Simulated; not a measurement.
The einsteinium ion Es57+, configuration [Kr] 4d6.

All-electron calculation, scalar-relativistic Kohn-Sham, PBEsol, spin-polarised, spherical densities, finite nucleus; open shells are filled with parallel spins first (spin-orbit coupling, left out, can overturn this in heavy ions); Fermi nuclear charge, rms radius 5.85 fm (estimated from 0.836 A^(1/3) + 0.57 fm). Program: a radial shooting solver on a logarithmic mesh with Libxc functionals.

Energy parts (eV):
total: -851460.72
kinetic: 1048546.70
electron-nucleus: -2050863.20
Hartree: 161800.83
exchange-correlation: -10945.04

Orbitals (lengths in bohr, moments of r in powers of bohr; <r^-3> diverges for s and p1/2; r(max) is where P^2 peaks):
1s up: occ. 1; eigenvalue (eV) -142073.6; <r^4> 1.313e-07; r(max) 0.007068; <r^2> 0.0002115
1s down: occ. 1; eigenvalue (eV) -142073.5; <r^4> 1.313e-07; r(max) 0.007068; <r^2> 0.0002115
2s up: occ. 1; eigenvalue (eV) -29867.65; <r^4> 0.00001726; r(max) 0.04298; <r^2> 0.003124
2s down: occ. 1; eigenvalue (eV) -29861.20; <r^4> 0.00001726; r(max) 0.04298; <r^2> 0.003124
2p up: occ. 3; eigenvalue (eV) -24727.75; <r^4> 0.00001702; r(max) 0.03757; <r^-3> 65340; <r^2> 0.002914
2p down: occ. 3; eigenvalue (eV) -24722.00; <r^4> 0.00001701; r(max) 0.03756; <r^-3> 65360; <r^2> 0.002913
3s up: occ. 1; eigenvalue (eV) -9951.824; <r^4> 0.0005822; r(max) 0.1218; <r^2> 0.01969
3s down: occ. 1; eigenvalue (eV) -9948.117; <r^4> 0.0005813; r(max) 0.1218; <r^2> 0.01968
3p up: occ. 3; eigenvalue (eV) -8537.380; <r^4> 0.0007228; r(max) 0.1262; <r^-3> 16760; <r^2> 0.02160
3p down: occ. 3; eigenvalue (eV) -8533.309; <r^4> 0.0007210; r(max) 0.1262; <r^-3> 16760; <r^2> 0.02158
3d up: occ. 5; eigenvalue (eV) -7473.107; <r^4> 0.0005502; r(max) 0.1033; <r^-3> 1735; <r^2> 0.01795
3d down: occ. 5; eigenvalue (eV) -7467.339; <r^4> 0.0005492; r(max) 0.1033; <r^-3> 1734; <r^2> 0.01794
4s up: occ. 1; eigenvalue (eV) -4557.323; <r^4> 0.008716; r(max) 0.2604; <r^2> 0.07912
4s down: occ. 1; eigenvalue (eV) -4542.293; <r^4> 0.008727; r(max) 0.2603; <r^2> 0.07915
4p up: occ. 3; eigenvalue (eV) -4046.391; <r^4> 0.01130; r(max) 0.2772; <r^-3> 5637; <r^2> 0.08962
4p down: occ. 3; eigenvalue (eV) -4031.659; <r^4> 0.01134; r(max) 0.2772; <r^-3> 5627; <r^2> 0.08973
4d up: occ. 5; eigenvalue (eV) -3624.447; <r^4> 0.01173; r(max) 0.2729; <r^-3> 576.6; <r^2> 0.08973
4d down: occ. 1; eigenvalue (eV) -3609.590; <r^4> 0.01177; r(max) 0.2729; <r^-3> 576.2; <r^2> 0.08986
5s up: occ. 0; eigenvalue (eV) -2587.649; <r^4> 0.07258; r(max) 0.4689; <r^2> 0.2329
5s down: occ. 0; eigenvalue (eV) -2580.443; <r^4> 0.07307; r(max) 0.4697; <r^2> 0.2337
5p up: occ. 0; eigenvalue (eV) -2358.230; <r^4> 0.09288; r(max) 0.5001; <r^-3> 2469; <r^2> 0.2628
5p down: occ. 0; eigenvalue (eV) -2351.801; <r^4> 0.09353; r(max) 0.5009; <r^-3> 2457; <r^2> 0.2637

The highest occupied level is 4d down at -3609.6 eV. For comparison, the ionisation energy in NIST's Atomic Spectra Database is 3616 eV (theoretical). In exact Kohn-Sham theory the highest level is minus the ionisation energy, but local and semilocal functionals leave it too shallow, through self-interaction and a potential that decays too fast; potentials with the right tail come closer. The density falls to 0.001 e/bohr^3 at r = 0.79 bohr. The spin density at the nucleus is -227.5 e/bohr^3 (1s -29.1, 2s -214.2, 3s 5.4, 4s 10.4).

Cost: the calculation behind this took 0.18 s of wall time on one thread (processor not recorded).
